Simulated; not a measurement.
A set of 12 reactions (atomization), with CCSD(T)/CBS values in kJ/mol:

```tsv
reaction	ΔE
`[F][Sb]([F])[Cl]` → Cl• + 2 F• + Sb•	1226.4
`Cl[SiH]1NCO1` → C• + Cl• + 4 H• + N• + O• + Si•	3394.3
`B[CH]([GeH3])Br` → B• + Br• + C• + Ge• + 6 H•	3096.0
`F[SiH2]P[SiH3]` → F• + 6 H• + P• + 2 Si•	3066.4
`CC#CS` → 3 C• + 4 H• + S•	3186.9
`N[SiH2][S][AlH2]` → Al• + 6 H• + N• + S• + Si•	3085.0
`NC(=O)N[SiH3]` → C• + 6 H• + 2 N• + O• + Si•	4081.0
`CS[SiH2][SiH2]N` → C• + 9 H• + N• + S• + 2 Si•	4620.3
`[CH3][Al]1[S][CH]1F` → Al• + 2 C• + F• + 4 H• + S•	3207.7
`[SiH3]O[CH2][ZnH]` → C• + 6 H• + O• + Si• + Zn (atom)	3047.5
`B/C=C/O[SiH3]` → B• + 2 C• + 7 H• + O• + Si•	4502.5
`C[C](C)(C)[In]([F])[Cl]` → 4 C• + Cl• + F• + 9 H• + In•	5980.7
```

Isolated molecules relaxed with PBE0-D4/def2-TZVP; ΔE leaves out vibrations. CCSD(T)/CBS is the MP2 limit (def2-TZVPP, def2-QZVPP) plus CCSD(T) − MP2 in def2-TZVPP, frozen cores. This one scheme is used for every species, atoms too. Functionals use def2-TZVPP. B3LYP here is the variant with VWN-RPA as its local correlation; programs differ in this. No spin–orbit coupling; open shells (•) take unrestricted orbitals. Spin–orbit coupling would lower the free atoms: a little for Al, B, C, Cl, F, O, S, Si; clearly for Br, Ge; strongly for In. Elements past krypton have def2 core potentials. For Br, Ge, In, Sb outer-core shells are correlated without core-valence functions, so the limit isn't a true one: a few kJ/mol of doubt a bond, and 10 to 20 or more in all where bonds break to atoms. Scalar relativity is left out up to krypton. Each species was taken in one conformer, which may not be the lowest.

(1) Give the mean, mean absolute and largest difference (level minus CCSD(T)/CBS, kJ/mol) for: PBE0-D4, B3LYP-D4, ωB97X-V, ωB97M-V, PBE, r2SCAN, PBE0, B3LYP, SCS-MP2/def2-TZVPP, CCSD(T)/def2-TZVPP, MP2/def2-QZVPP, SCS-MP2/def2-QZVPP, HF/CBS(def2), CCSD/CBS(def2). (An estimate is asked.)

The largest T1 diagnostic in the set is 0.018, for Al• (customary mark 0.045).

CCSD(T)/CBS is a level of theory with its own doubt, and the functionals carry their triple-zeta basis error, so these figures describe this set and don't rank the functionals.

Answers

(1) The program gave:
```json
{"level": "PBE0-D4", "mean": "-8.8", "mean absolute": "22.8", "largest": "-49.2"}
{"level": "B3LYP-D4", "mean": "-8.1", "mean absolute": "18.3", "largest": "-48.6"}
{"level": "ωB97X-V", "mean": "17.2", "mean absolute": "18.5", "largest": "36.9"}
{"level": "ωB97M-V", "mean": "8.6", "mean absolute": "15.5", "largest": "29.3"}
{"level": "PBE", "mean": "29.4", "mean absolute": "49.6", "largest": "103.9"}
{"level": "r2SCAN", "mean": "0.9", "mean absolute": "14.2", "largest": "29.5"}
{"level": "PBE0", "mean": "-28.0", "mean absolute": "34.5", "largest": "-70.0"}
{"level": "B3LYP", "mean": "-44.7", "mean absolute": "44.7", "largest": "-110.8"}
{"level": "SCS-MP2/def2-TZVPP", "mean": "-61.4", "mean absolute": "61.4", "largest": "-107.0"}
{"level": "CCSD(T)/def2-TZVPP", "mean": "-103.4", "mean absolute": "103.4", "largest": "-147.3"}
{"level": "MP2/def2-QZVPP", "mean": "10.3", "mean absolute": "30.5", "largest": "46.7"}
{"level": "SCS-MP2/def2-QZVPP", "mean": "7.6", "mean absolute": "13.1", "largest": "35.5"}
{"level": "HF/CBS(def2)", "mean": "-980.2", "mean absolute": "980.2", "largest": "-1529.1"}
{"level": "CCSD/CBS(def2)", "mean": "-54.7", "mean absolute": "54.7", "largest": "-86.2"}
```

Wall-clock times of runs on species here (4 to 16 atoms): PBE0-D4/def2-TZVPP single point (12 runs), 1.4 to 6 s each on 2 to 4 threads, plus one NVIDIA H100 GPU for 2 of the runs; wB97X-V/def2-TZVPP single point (12 runs), 2.8 to 15 s each on 2 to 4 threads, plus one NVIDIA H100 GPU for 2 of the runs; B97M-V/def2-TZVPP single point (7 runs), 2.9 to 19 s each on 2 to 4 threads, plus one NVIDIA H100 GPU for one of the runs; MP2/def2-QZVPP single point (11 runs), 5.5 to 39 s each on 2 to 4 threads, plus one NVIDIA H100 GPU for 2 of the runs; PBE0-D4/def2-TZVP relaxation (12 runs), 11 s to 3.4 min each on 2 to 4 threads, plus one NVIDIA H100 GPU for 2 of the runs; PBE0-D4/def2-TZVP vibrational analysis (7 runs), 20 s to 3.6 min each on 2 to 4 threads, plus one NVIDIA H100 GPU for one of the runs. They ran on various AMD EPYC and Arm Neoverse processors (where recorded). Some hosts and some GPUs were shared with other jobs. The program was a development build.
